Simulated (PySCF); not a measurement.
# `InChI=1S/C3H12AsNSi2/c1-6-3-2-5-7(3)4/h3,5,7H,2,4,6H2,1H3/t3-,7-/m0/s1`

Molfile (atoms numbered from 1):
```
C3H12AsNSi2
     RDKit          3D

 19 19  0  0  0  0  0  0  0  0999 V2000
   -1.9751    1.5592    0.7277 C   0  0  0  0  0  0  0  0  0  0  0  0
   -1.6873   -0.3072    0.5154 Si  0  0  0  0  0  4  0  0  0  0  0  0
   -0.2746   -0.5671   -0.7156 C   0  0  2  0  0  0  0  0  0  0  0  0
    0.3861   -1.9474   -0.6439 C   0  0  0  0  0  0  0  0  0  0  0  0
    1.6134   -1.5368    0.0082 N   0  0  0  0  0  0  0  0  0  0  0  0
    1.4434    0.1614   -0.2582 Si  0  0  2  0  0  4  0  0  0  0  0  0
    1.7309    1.3810    1.6892 As  0  0  0  0  0  3  0  0  0  0  0  0
   -1.1337    2.0306    1.2364 H   0  0  0  0  0  0  0  0  0  0  0  0
   -2.1003    2.0559   -0.2300 H   0  0  0  0  0  0  0  0  0  0  0  0
   -2.8646    1.7536    1.3177 H   0  0  0  0  0  0  0  0  0  0  0  0
   -2.9205   -0.9413    0.0161 H   0  0  0  0  0  0  0  0  0  0  0  0
   -1.3493   -0.8951    1.8218 H   0  0  0  0  0  0  0  0  0  0  0  0
   -0.5950   -0.3270   -1.7274 H   0  0  0  0  0  0  0  0  0  0  0  0
    0.5571   -2.3745   -1.6387 H   0  0  0  0  0  0  0  0  0  0  0  0
   -0.1576   -2.6854   -0.0442 H   0  0  0  0  0  0  0  0  0  0  0  0
    2.3952   -2.1723    0.0296 H   0  0  0  0  0  0  0  0  0  0  0  0
    2.1192    0.7030   -1.4697 H   0  0  0  0  0  0  0  0  0  0  0  0
    1.5908    2.6715    0.9305 H   0  0  0  0  0  0  0  0  0  0  0  0
    3.2122    1.4473    1.4579 H   0  0  0  0  0  0  0  0  0  0  0  0
  1  2  1  0
  2  3  1  0
  3  4  1  0
  4  5  1  0
  5  6  1  0
  6  7  1  0
  6  3  1  0
  1  8  1  0
  1  9  1  0
  1 10  1  0
  2 11  1  0
  2 12  1  0
  3 13  1  6
  4 14  1  0
  4 15  1  0
  5 16  1  0
  6 17  1  6
  7 18  1  0
  7 19  1  0
M  END
```

The calculation used TDDFT wB97X-D/def2-SVPD circular dichroism and optical rotation, one conformer, gas phase (PySCF 2.14.0). Geometry: GFN2-xTB.

The molecule is flexible and this is one conformer; a measurement averages over conformers. The calculation is non-relativistic, which matters for the atoms heavier than Zn.

Task: Draw the ECD and absorption spectra from the lowest 12 states, each a Gaussian of half-width 0.25 eV at 1/e height.

Result: 
```
E (eV)  λ (nm)  Δε (L mol⁻¹ cm⁻¹)  ε (L mol⁻¹ cm⁻¹)
  4.92     252              +0.20              3.16
  5.02     247              +0.85              13.3
  5.12     242              +2.61              40.8
  5.22     238              +5.81              90.9
  5.32     233              +9.39               147
  5.42     229             +11.02               172
  5.52     225              +9.40               148
  5.62     221              +5.88              98.5
  5.72     217              +2.95              86.1
  5.82     213              +1.91               211
  5.92     209              +1.98               651
  6.02     206              -0.12              1590
  6.12     203              -8.64              2930
  6.22     199             -22.58              4100
  6.32     196             -31.73              4510
  6.42     193             -25.45              4310
  6.52     190              -4.00              4440
  6.62     187             +22.90              5740
  6.72     184             +44.70              8160
  6.82     182             +55.21             11000
  6.92     179             +55.51             13700
  7.02     177             +52.16             16000
  7.12     174             +48.91             17800
  7.22     172             +42.67             18500
  7.32     169             +29.04             17100
  7.42     167              +8.52             13700
```
Δε uses R in velocity form, ε uses f in length form. Only the states computed contribute, so the short-wavelength end is incomplete.

The PySCF run behind this (19 atoms in its input) took 3.3 min of wall time on one thread of Intel Xeon Platinum 8375C, with a peak memory of 1.3 GiB. The host was shared, so the time is rough.
